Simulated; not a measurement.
One change: `FCO[SiH2]BCl` becomes `FCO[SiH3]`.

PBE0-D4/def2-TZVP geometries, multiplicity 1. Each molecule was computed in one conformer, which needn't be the lowest.

```csv
property,`FCO[SiH2]BCl`
LUMO energy (B3LYP/def2-TZVPP) / eV,-2.45
LUMO energy (PBE0/def2-TZVPP) / eV,-2.28
HOMO energy (ωB97M-V/def2-TZVPP) / eV,-10.01
LUMO energy (PBE/def2-TZVPP) / eV,-3.23
size of the dipole moment (B3LYP/def2-TZVPP) / D,1.13
LUMO energy (ωB97M-V/def2-TZVPP) / eV,-0.24
```

Problem. What does the change do to each property? (An estimate is asked.)

Solution. The calculation gave: 
```
                                        property  `FCO[SiH3]`  shift
             LUMO energy (B3LYP/def2-TZVPP) / eV        -0.02   2.43
              LUMO energy (PBE0/def2-TZVPP) / eV         0.20   2.48
           HOMO energy (ωB97M-V/def2-TZVPP) / eV       -11.20  -1.19
               LUMO energy (PBE/def2-TZVPP) / eV        -0.68   2.55
size of the dipole moment (B3LYP/def2-TZVPP) / D         1.32   0.19
           LUMO energy (ωB97M-V/def2-TZVPP) / eV         1.89   2.13
```

With PBE0 the HOMO falls by 0.98 eV and the LUMO rises by 2.48 eV, so the gap widens by about 3.46 eV. PBE moves the HOMO by -0.71 eV and ωB97M-V by -1.19 eV. Dipoles are sizes alone; their direction can turn.

B3LYP here is the variant with VWN-RPA as its local correlation; programs differ in this.

Positive LUMOs are unbound, so they and the gaps depend on the basis.

Wall-clock times of runs on species here (9 to 11 atoms): PBE0-D4/def2-TZVPP single point (2 runs), 3.3 to 3.8 s each on 2 to 4 threads; B97M-V/def2-TZVPP single point, 11 s on 2 threads; PBE0-D4/def2-TZVP vibrational analysis, 2 min on 2 threads; PBE0-D4/def2-TZVP relaxation (2 runs), 45 s to 4.4 min each on 2 to 4 threads. They ran on Arm Neoverse V1 or Intel Xeon Platinum 8259CL. The hosts were shared with other jobs. The program was a development build.
